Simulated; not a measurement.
`N=C([SiH3])[SiH3]` + H₂ → `N=C[SiH3]` + SiH₄ at 600 K and 1 bar (hydrogenolysis of a C–Si bond).

Isolated molecules relaxed with PBE0-D4/def2-TZVP; ΔE leaves out vibrations. CBS: MP2 limit from def2 TZ/QZ plus the TZ coupled-cluster correction, frozen cores. This one scheme is used for every species. Each species was taken in one conformer, which may not be the lowest.

| species | CCSD(T)/CBS energy (Eh) | H − E (kJ/mol) | S (J/(mol·K)) |
| --- | --- | --- | --- |
| `N=C([SiH3])[SiH3]` | -675.07419 | 249.0 | 451.4 |
| H₂ | -1.17544 | 43.9 | 150.8 |
| `N=C[SiH3]` | -384.79808 | 188.8 | 351.8 |
| SiH₄ | -291.46306 | 108.7 | 242.3 |

H − E and S are ideal-gas, rigid-rotor, harmonic terms from PBE0-D4/def2-TZVP, for one conformer and one mirror image of each species. The MP2-based limit puts H₂ 0.8 mEh under its directly extrapolated value; such offsets cancel only in part. 1 Eh = 2625.50 kJ/mol, R = 8.31446 J/(mol·K).

Problem. By hand: ΔE, ΔH, ΔS and ΔG.

Solution. ΔE = (-384.79808) + (-291.46306) − (-675.07419) − (-1.17544) = -0.01151 Eh = -30.2 kJ/mol. Δ(H − E) = 188.8 + 108.7 − 249.0 − 43.9 = 4.6, so ΔH = -25.6 kJ/mol. ΔS = 351.8 + 242.3 − 451.4 − 150.8 = -8.1 J/(mol·K). ΔG = -25.6 − 600 × (-8.1)/1000 = -20.7 kJ/mol.

Problem. By hand: the equilibrium constant, and the temperature at which ΔG would vanish if ΔH and ΔS stayed fixed.

Solution. log₁₀ K = −ΔG/(RT ln 10) = 1.8. ΔG = 0 at ΔH/ΔS = 3160 K, far beyond where these terms or the molecules hold.

The number of gas molecules stays the same, so ΔS is small and ΔH decides. A doubt of 5 kJ/mol in ΔE shifts log₁₀ K by 0.4 here. Other conformers and mirror images would add mixing entropy, several J/(mol·K) or more a flexible species. Modes under 60 cm⁻¹, often nearly free rotors, make the harmonic entropy too high. These are equilibria of isolated gas molecules and say nothing of rates. Largest T1 diagnostic: 0.013 (customary marks: 0.02 for closed shells, 0.045 for open ones).

Wall-clock times of runs on species here (2 to 11 atoms): PBE0-D4/def2-TZVP relaxation (4 runs), 0.15 to 37 s each; PBE0-D4/def2-TZVP vibrational analysis (4 runs), 0.15 s to 3.5 min each. They ran on 2 threads of Arm Neoverse V1 or Arm Neoverse V2 (where recorded). Some hosts were shared with other jobs. The program was a development build.
